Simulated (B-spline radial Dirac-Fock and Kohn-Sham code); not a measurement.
**Subshell photoionisation cross sections of Cm²⁺ against photon energy**

System: curium as Cm²⁺, [Rn] 5f8.

Calculated with a B-spline atomic structure program, using independent-particle photoionisation in a Dirac-Hartree-Slater potential with a Latter tail, all multipoles, thresholds from Dirac-Fock ΔSCF. Values are in kb per electron; a dash marks an energy below the computed threshold. Values for outer subshells far above threshold carry numerical ripple of a few per cent.

| hν (eV) | 3s | 4p3/2 | 4f7/2 | 5p1/2 | 6p1/2 |
| --- | --- | --- | --- | --- | --- |
| 116 | – | – | – | – | 125 |
| 203 | – | – | – | – | 24.6 |
| 300 | – | – | – | – | 9.20 |
| 400 | – | – | – | 31.6 | 5.03 |
| 476 | – | – | – | 19.3 | 3.67 |
| 600 | – | – | 232 | 12.0 | 2.56 |
| 1000 | – | – | 152 | 6.82 | 1.43 |
| 1486.9 | – | 29.2 | 59.1 | 4.66 | 0.886 |
| 5414.7 | – | 3.75 | 0.955 | 0.859 | 0.148 |
| 8047.8 | 3.73 | 1.70 | 0.215 | 0.444 | 0.0764 |
| 13200 | 1.72 | 0.570 | 0.0295 | 0.173 | 0.0297 |
| 17479.3 | 1.05 | 0.294 | 0.00912 | 0.0980 | 0.0168 |
| 20400 | 0.794 | 0.201 | 0.00469 | 0.0704 | 0.0121 |
| 22162.9 | 0.680 | 0.163 | 0.00326 | 0.0586 | 0.0100 |
| 70200 | 0.0614 | 0.00695 | 1.82e-05 | 0.00362 | 0.000620 |
| 111000 | 0.0214 | 0.00178 | 2.27e-06 | 0.00108 | 0.000185 |

At 111000 eV the multipoles beyond E1 give 10.8 % of 3s, 34.1 % of 4p3/2, 72.7 % of 4f7/2, 28.0 % of 5p1/2, 27.9 % of 6p1/2.
